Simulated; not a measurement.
Rg, configuration [Rn] 5f14 6d10 7s1 (a chosen configuration; the ground configuration is not known).

Calculated with a radial shooting solver on a logarithmic mesh with Libxc functionals: scalar-relativistic Kohn-Sham, exchange-only PBE, spin-polarised, spherical densities, point nucleus; open shells are filled with parallel spins first (spin-orbit coupling, left out, can overturn this in heavy ions).

Energy parts (Ry):
total: -91833.5377
kinetic: 122820.8585
electron-nucleus: -246075.1965
Hartree: 32752.0300
exchange: -1331.2296

Orbitals (lengths in bohr, moments of r in powers of bohr):
orbital  occ.  eigenvalue (Ry)      <r^2>
1s up       1        -13887.70  0.0001430
1s down     1        -13887.70  0.0001430
2s up       1        -2815.080   0.002086
2s down     1        -2815.080   0.002086
2p up       3        -2111.195   0.002181
2p down     3        -2111.195   0.002181
3s up       1        -751.4564    0.01361
3s down     1        -751.4559    0.01361
3p up       3        -563.8775    0.01640
3p down     3        -563.8771    0.01640
3d up       5        -451.3001    0.01400
3d down     5        -451.2997    0.01400
4s up       1        -212.9400    0.06091
4s down     1        -212.9394    0.06091
4p up       3        -152.4157    0.07747
4p down     3        -152.4149    0.07747
4d up       5        -109.5747    0.08359
4d down     5        -109.5738    0.08359
4f up       7        -69.48602    0.07580
4f down     7        -69.48523    0.07580
5s up       1        -54.26863     0.2361
5s down     1        -54.26779     0.2361
5p up       3        -34.25305     0.3190
5p down     3        -34.25192     0.3189
5d up       5        -18.74505     0.4115
5d down     5        -18.74330     0.4115
5f up       7         -4.55215     0.6222
5f down     7         -4.55005     0.6219
6s up       1         -9.29251     0.9979
6s down     1         -9.29081     0.9975
6p up       3         -4.04988      1.616
6p down     3         -4.04397      1.609
6d up       5         -0.41284      4.269
6d down     5         -0.37958      4.202
7s up       1         -0.58900      7.669
7s down     0         -0.53557      7.814

The highest occupied level is 6d down at -5.164 eV. The configuration is held as typed, so some empty levels lie below it. The density falls to 0.001 e/bohr^3 at r = 4.41 bohr. Spin moment in Bohr magnetons: 1.

Run time: the calculation behind this took 0.43 s of wall time on one thread (processor not recorded).
